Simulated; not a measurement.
The numbers below are computed, except where a source is named.
Lu IV, 68 electrons, occupied as [Xe] 4f14.

Code: a radial shooting solver on a logarithmic mesh with Libxc functionals. Model: scalar-relativistic Kohn-Sham, r2SCAN, spin-polarised, spherical densities, finite nucleus; meta-GGA in the generalised Kohn-Sham scheme; Fermi nuclear charge, rms radius 5.37 fm.

Energy parts (hartree):
| part | energy |
|---|---|
| total | -14561.5325 |
| kinetic | 15907.6703 |
| electron-nucleus | -35815.0813 |
| Hartree | 5645.9046 |
| exchange-correlation | -300.0260 |

Orbitals (lengths in bohr, moments of r in powers of bohr; r(max) is where P^2 peaks):
| orbital | occ. | eigenvalue (hartree) | r(max) | <1/r> |
|---|---|---|---|---|
| 1s | 2 | -2327.679 | 0.01213 | 82.19 |
| 2s | 2 | -397.9397 | 0.06928 | 19.20 |
| 2p | 6 | -350.1085 | 0.05660 | 17.56 |
| 3s | 2 | -91.27020 | 0.1955 | 7.108 |
| 3p | 6 | -76.84553 | 0.1930 | 6.597 |
| 3d | 10 | -59.50352 | 0.1576 | 6.235 |
| 4s | 2 | -19.13619 | 0.4463 | 2.994 |
| 4p | 6 | -14.38325 | 0.4672 | 2.731 |
| 4d | 10 | -8.15216 | 0.4812 | 2.417 |
| 4f | 14 | -1.32825 | 0.4701 | 1.835 |
| 5s | 2 | -3.28147 | 1.044 | 1.133 |
| 5p | 6 | -2.16564 | 1.190 | 0.9523 |
| 5d | 0 | -0.89730 | 1.618 | 0.6386 |
| 6s | 0 | -0.84827 | 2.649 | 0.4414 |

The highest occupied level is 4f at -36.143 eV. The electron density at the nucleus is 1.176e+06 e/bohr^3 (large components only). The density falls to 0.001 e/bohr^3 at r = 3.03 bohr.

The run behind this took 0.29 s (wall time) on one thread (processor not recorded).
